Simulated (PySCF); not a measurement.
Here is a job for PySCF.
```python
from pyscf import gto, scf, dft

mol = gto.Mole()
mol.atom = '''
    C    -1.139223    0.027826   -0.007631
    C     0.262827   -0.099802    0.030018
    N     1.398719    0.028950   -0.009729
    H    -1.509626   -0.669901   -0.780551
    H    -1.508376   -0.124172    1.022927
    H    -1.514653    1.023279   -0.308593
'''
mol.basis = 'pcseg-1'
mol.charge = 1
mol.spin = 1
mol.verbose = 4
mol.build()

mf = dft.UKS(mol)
mf.xc = 'b3lyp'
mf.kernel()
```

**Question.** What does this run give for the total energy, HOMO energy, Mulliken (on the basis functions themselves) charges in atom order?

**Answer.** 
```
Item                                                                                                                Value
------------------------------------------------------------------  -----------------------------------------------------
total energy                                                                                                 -132.2812 Eh
HOMO energy                                                                                                     -17.66 eV
Mulliken (on the basis functions themselves) charges in atom order  C1 -0.11, C2 0.23, N3 0.10, H4 0.25, H5 0.25, H6 0.28
```

These values belong to the state on which the SCF converged, which isn't shown to be the lowest.
